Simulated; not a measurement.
Input (wB97X/def2-TZVPD):

Input:
```yaml
crystal:
  periodic: [false, false, false]
  atoms:
    - {symbol: C, position_ang: [1.59719030, 0.19850803, 0.10445867]}
    - {symbol: C, position_ang: [0.46338925, -0.77883048, -0.19216156]}
    - {symbol: C, position_ang: [-0.87644889, -0.31779276, 0.33616147]}
    - {symbol: F, position_ang: [-1.25734084, 0.87869393, -0.28533279]}
    - {symbol: H, position_ang: [1.39387359, 1.17385583, -0.33824818]}
    - {symbol: H, position_ang: [1.72301410, 0.33829457, 1.18087625]}
    - {symbol: H, position_ang: [2.54353264, -0.16490323, -0.29846995]}
    - {symbol: H, position_ang: [0.37565548, -0.94347248, -1.26960819]}
    - {symbol: H, position_ang: [0.67488599, -1.75442217, 0.25804690]}
    - {symbol: H, position_ang: [-0.83724573, -0.12031814, 1.41107334]}
    - {symbol: H, position_ang: [-1.66243247, -1.04858841, 0.13357339]}
basis:
  gaussian:
    orbitals: def2-TZVPD
hamiltonian:
  xc: {name: wB97X}
total_charge: -1
magnetization: {spin_polarized: true, initial_magnetization: 1}
```

Output:

```
Functional definition: wB97X
integrals: 0.14 GiB planned
1076 factors; their error is unknown
integrals: 0.18 GiB planned
441 factors; integrals over basis functions are off by at most 1.6e-5 eV
mean field: 1.88 GiB planned
mean field evaluation 1: about -5939.1442 eV, gradient 2.1e1 eV
mean field evaluation 2: about -5940.3462 eV, gradient 1.7e1 eV
mean field evaluation 4: about -5941.4051 eV, gradient 1.5e0 eV
mean field evaluation 8: about -5941.4310 eV, gradient 1.5e-1 eV
mean field evaluation 16: about -5941.4062 eV, gradient 5.4e-1 eV
mean field evaluation 32: about -5941.4106 eV, gradient 1.9e-5 eV
mean field -5941.41057225 eV, -218.3428112973 hartree, gradient 1.5e-5 eV, S^2 0.751091; 6 other end points of the search recorded, 0 dependent functions left out
reference -5941.41057610 eV, -218.3428114389 hartree; 18, 17 occupied and 196, 197 virtual orbitals, 1076 factors
Total energy: -5941.41057610 eV, -218.3428114389 hartree
```

This state (charge -1, doublet) is run at the relaxed geometry of the species with charge 0 and multiplicity 1.
